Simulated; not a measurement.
All-electron atom: the mendelevium ion Md29+ in [Xe] 4f14 5d4. Calculated with a radial shooting solver on a logarithmic mesh with Libxc functionals: scalar-relativistic Kohn-Sham, PBE, spin-polarised, spherical densities, point nucleus; open shells are filled with parallel spins first (spin-orbit coupling, left out, can overturn this in heavy ions).

X-ray form factor f0, the Fourier transform of the density (f0(0) = 72):

| sin(theta)/lambda (1/angstrom) | f0 (electrons) |
|---|---|
| 0.05 | 71.846 |
| 0.1 | 71.388 |
| 0.15 | 70.637 |
| 0.2 | 69.611 |
| 0.25 | 68.335 |
| 0.3 | 66.838 |
| 0.4 | 63.314 |
| 0.5 | 59.321 |
| 0.6 | 55.130 |
| 0.8 | 47.018 |
| 1 | 40.061 |
| 1.25 | 33.230 |
| 1.5 | 27.974 |
| 2 | 20.446 |

Cost: the calculation behind this took 0.3 s (wall time) on one thread (processor not recorded).
